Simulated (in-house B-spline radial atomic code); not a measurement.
Inner-shell binding energies (edges) and X-ray emission energies of free atoms and ions, as differences of relaxed hole-state energies with first-order Breit, QED and recoil terms, without correlation or multiplet splittings, in NIST's listed ground configurations. For neutral atoms such line energies lie within some 1 to 5 eV of tabulated X-ray lines (up to 20 eV for the heaviest). K = 1s, L1 = 2s, M5 = 3d5/2, N7 = 4f7/2. A dash marks a subshell that is part filled or wasn't run, or a line left out. Computed with a B-spline radial code for spherical atoms: Dirac-Hartree-Fock, average of the configuration, finite nuclei.

```json
{"ion": "Po", "configuration": "[Xe] 4f14 5d10 6s2 6p4", "K edge (eV)": "93102", "L1 edge (eV)": "16941.7", "M5 edge (eV)": "2688.34", "M5-N7 (eV)": "2503.35"}
{"ion": "At+", "configuration": "[Xe] 4f14 5d10 6s2 6p4", "K edge (eV)": "95736.4", "L1 edge (eV)": "17505.1", "M5 edge (eV)": "2799.54", "M5-N7 (eV)": "2582.8"}
{"ion": "Rn2+", "configuration": "[Xe] 4f14 5d10 6s2 6p4", "K edge (eV)": "?", "L1 edge (eV)": "?", "M5 edge (eV)": "?", "M5-N7 (eV)": "?"}
{"ion": "Fr3+", "configuration": "[Xe] 4f14 5d10 6s2 6p4", "K edge (eV)": "?", "L1 edge (eV)": "?", "M5 edge (eV)": "?", "M5-N7 (eV)": "?"}
{"ion": "Ra4+", "configuration": "[Xe] 4f14 5d10 6s2 6p4", "K edge (eV)": "103957", "L1 edge (eV)": "19286.2", "M5 edge (eV)": "3155.22", "M5-N7 (eV)": "2828.87"}
```

(1) Fill in the row of Rn2+.

(2) Fill in the row of Fr3+.

Results:

(1) K edge (eV): 98419.7; L1 edge (eV): 18082.9; M5 edge (eV): 2914.56; M5-N7 (eV): 2663.55.

(2) K edge (eV): 101161; L1 edge (eV): 18676.8; M5 edge (eV): 3033.16; M5-N7 (eV): 2745.57.

Run times: 25 timed runs behind this needed 1.5 to 1.8 s of wall time each (median 1.6 s), on one thread (processor not recorded).
